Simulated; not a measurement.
Reaction (atomization): `BBC(F)C=C` → 2 B• + 3 C• + F• + 7 H•

Computed with an electronic-structure code on PBE0-D4/def2-TZVP structures; ΔE is electronic, products minus reactants. CBS: MP2 limit from def2 TZ/QZ plus the TZ coupled-cluster correction, frozen cores. This one scheme is used for every species, atoms too. DFT in def2-TZVPP. B3LYP here is the variant with VWN-RPA as its local correlation; programs differ in this. No spin–orbit coupling; open shells (•) take unrestricted orbitals. Spin–orbit coupling would lower the free atoms: a little for B, C, F. Each species was taken in one conformer, which may not be the lowest.

```
             level  ΔE (eV)  difference from CCSD(T)/CBS
            PBE-D4    53.71                         1.68
         r2SCAN-D4    52.75                         0.72
           PBE0-D4    52.84                         0.81
          B3LYP-D4    52.54                         0.51
           ωB97M-V    52.54                         0.51
            B2PLYP    51.93                        -0.10
            r2SCAN    52.69                         0.66
              PBE0    52.63                         0.60
     HF/def2-TZVPP    39.64                       -12.39
    MP2/def2-TZVPP    51.88                        -0.15
SCS-MP2/def2-TZVPP    51.49                        -0.54
   CCSD/def2-TZVPP    50.18                        -1.85
CCSD(T)/def2-TZVPP    50.91                        -1.12
      HF/CBS(def2)    39.69                       -12.34
     MP2/CBS(def2)    53.00                         0.97
    CCSD/CBS(def2)    51.30                        -0.73
       CCSD(T)/CBS    52.03                            0
```

Largest T1 diagnostic among the species: 0.014.

In def2-TZVPP, CCSD(T) changes the Hartree–Fock value by +11.27 eV (the triples alone add +0.72 eV) and MP2 changes it by +12.24 eV; breaking electron pairs costs correlation energy, which Hartree–Fock lacks. The D4 term adds +0.41 eV with B3LYP and +0.21 eV with PBE0; it sums over pairs of atoms, weighted by their polarisabilities, and B3LYP, whose exchange is more repulsive, gets the larger term. From PBE to PBE0 (25 % exact exchange), in def2-TZVPP and without D4, ΔE moves by −0.83 eV: exact exchange takes away binding that semilocal exchange gives to molecules.

For atomizations the MP2-based limit and the directly extrapolated one differ by several kJ/mol either way, and by 10 to 25 for some Ge, Se and Sn compounds, so smaller differences from it don't rank the levels.

Wall-clock times of runs on species here (13 atoms): PBE-D4/def2-TZVPP single point, 1.4 s; PBE0-D4/def2-TZVPP single point, 1.4 s; r2SCAN-D4/def2-TZVPP single point, 1.9 s; wB97M-V/def2-TZVPP single point, 4.7 s; PBE0-D4/def2-TZVP relaxation, 23 s; CCSD(T)/def2-TZVPP single point, 87 s. They ran on 4 threads of AMD EPYC 9R45. The hosts were shared, so the times are rough. The program was a development build.
